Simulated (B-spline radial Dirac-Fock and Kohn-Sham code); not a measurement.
## Binding energies of No⁸²⁺ at several levels of theory

System: No⁸²⁺, [Ar] 3d2.

The density-functional columns are spherical, spin-unpolarised Dirac-Kohn-Sham results without Breit or QED terms: −ε is minus the orbital energy of the initial state and ΔSCF the difference of two total energies. The reference in the last column comes from ΔSCF Dirac-Fock with Breit, self-energy and vacuum polarisation, finite nucleus, configuration average. All numbers are from an atomic code on a B-spline grid, in eV; a selection of levels is shown. For the 1s level of heavy atoms much of the gap between ΔSCF and the reference is the Breit and QED part, -1066.4 eV here; for other levels the error of the functional can be larger.

```
level    LDA −ε  LDA ΔSCF  Dirac-Fock
    K  156793.8  157783.0    156701.4
   L1   36290.6   36530.2     36501.1
   L2   35479.8   35783.6     35592.7
   L3   28919.1   29150.8     29097.0
   M1   14028.5   14125.7     14140.1
   M2   13705.9   13811.2     13764.8
   M3   11966.5   12057.1     12042.9
 M4,5   11330.2   11434.4     11423.9
```

Values without a named source are computed, but for edge energies of neutral atoms, which are taken from tables.
